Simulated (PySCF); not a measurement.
## Ra(CN)2 at several levels of theory

Computed with PySCF 2.14.0 (density fitting, no spin-orbit coupling) at the geometry relaxed with TPSS:

```xyz
5
Ra(CN)2 (singlet)
Ra   -0.5236   -1.0828    0.0000
C     0.0842    0.1740    2.3570
N     0.2744    0.5675    3.4523
C     0.0842    0.1740   -2.3570
N     0.2744    0.5675   -3.4523
```

```tsv
level	basis	state	HOMO (eV)	gap (eV)	charge on Ra1 (e)	dipole about the centre of mass (D)	largest force component (eV/Å)
TPSS	Ra CRENBL with ECP78, C def2-SVP, N def2-SVP	singlet	-6.37	3.62	1.29	10.03	0.00
CAM-B3LYP	the same	singlet	-9.26	7.38	1.32	10.44	1.71
B3LYP	the same	singlet	-7.55	4.90	1.28	10.21	1.02
revPBE	the same	singlet	-6.21	3.29	1.23	9.86	0.55
BLYP	the same	singlet	-6.14	3.21	1.18	9.82	0.28
TPSS	Ra cc-pVDZ-X2C, C x2c-SVPall, N x2c-SVPall	singlet	-6.39	3.46	1.08	9.98	0.14
```

Charges are Mulliken's, which hang on the basis. The relaxation used the grid (50, 194), these runs (75, 302) or, all-electron (x2c bases, spin-free X2C Hamiltonian), (99, 590).

Question: What does TPSS with Ra CRENBL with ECP78, C def2-TZVP, N def2-TZVP give here?

Answer: state singlet, HOMO (eV) -6.50, gap (eV) 3.70, charge on Ra1 (e) 1.52, dipole about the centre of mass (D) 10.26, largest force component (eV/Å) 0.83. Time: 14 s on 2 threads of Arm Neoverse V1 (shared host), from free ions and atoms.

In the first row's basis the gap widens with exact exchange: 3.2 to 3.6 eV for BLYP, revPBE, TPSS (none); 4.9 eV for B3LYP (a fixed share); 7.4 eV for CAM-B3LYP (rising or full at long range).

No frequency check is given that shows the relaxed geometry to be a minimum.
